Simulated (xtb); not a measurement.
Cl4Sn, charge +1, quartet, geometry from GFN2-xTB of the parent state (such geometries of metal compounds can be far from the true shape) (a state made from the parent by changing its charge; the spin is typed, not shown lowest).

xtb was given this input:
```
$ xtb mol.xyz --gfn 1 --chrg 1 --uhf 3 --json

# file mol.xyz
5

Cl    -1.80032643    -0.84416493    -1.18851803
Sn     0.00000000     0.00000000    -0.00000000
Cl    -0.31676548     2.26357933     0.37713794
Cl     1.94528107    -0.31513236    -1.21775939
Cl     0.17181084    -1.10428204     2.02913947
```

Q: Predict the total energy from xtb with GFN1-xTB.

A: -18.9476 Eh

Q: Give the partial charges in atom order at the level GFN1-xTB.

A: Cl1 0.19, Sn2 0.24, Cl3 0.19, Cl4 0.19, Cl5 0.19
